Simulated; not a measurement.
Reactions of C3H7GeN (`C[CH]([GeH3])C#N`).

Program: an electronic-structure code. Geometries: PBE0-D4/def2-TZVP. ΔE: electronic, gas phase. CCSD(T)/CBS adds triple-zeta CCSD(T) − MP2 to the extrapolated MP2 energy (def2 sets, frozen cores). This one scheme is used for every species. Functionals use def2-TZVPP. For Ge outer-core shells are correlated without core-valence functions, which leaves a few kJ/mol of doubt a bond. Scalar relativity is left out up to krypton. Each species was taken in one conformer, which may not be the lowest.

```csv
reaction,CCSD(T)/CBS(def2) (kcal/mol)
`C[CH]([GeH3])C#N` + `N=C1O[SiH2]1` → `[GeH3]/[N]=C1\O[SiH2]1` + `CCC#N`,-6.6
`C[CH]([GeH3])C#N` + `[SiH3]N[SiH3]` → `[SiH3][N]([SiH3])[GeH3]` + `CCC#N`,?
`C[CH]([GeH3])C#N` + HCl → `C[CH](Cl)[GeH3]` + `C#N`,13.2
`C[CH]([GeH3])C#N` → `N=C1C[CH]1[GeH3]`,37.8
`C[CH]([GeH3])C#N` + H₂O → `CC(O)C#N` + GeH₄,?
`C[CH]([GeH3])C#N` → `[CH]1=NC[CH2][GeH2]1`,6.8
`C[CH]([GeH3])C#N` → `C=[C]1[CH2][GeH]1[NH2]`,29.7
```

(1) Fill in the missing values. (Estimate.)

Largest T1 diagnostic: 0.017, for `N=C1O[SiH2]1`.

Results:

(1) Computed: `C[CH]([GeH3])C#N` + `[SiH3]N[SiH3]` → `[SiH3][N]([SiH3])[GeH3]` + `CCC#N`: -7.2 kcal/mol; `C[CH]([GeH3])C#N` + H₂O → `CC(O)C#N` + GeH₄: +18.8 kcal/mol.

Wall times of runs on species here: CCSD(T)/def2-TZVPP single point (15 runs), 0.25 s to 6.2 min each. They ran on 2 to 4 threads of various AMD EPYC and Arm Neoverse processors (where recorded), plus one NVIDIA H100 GPU for one of the runs. Some shared hosts and GPUs; development build.
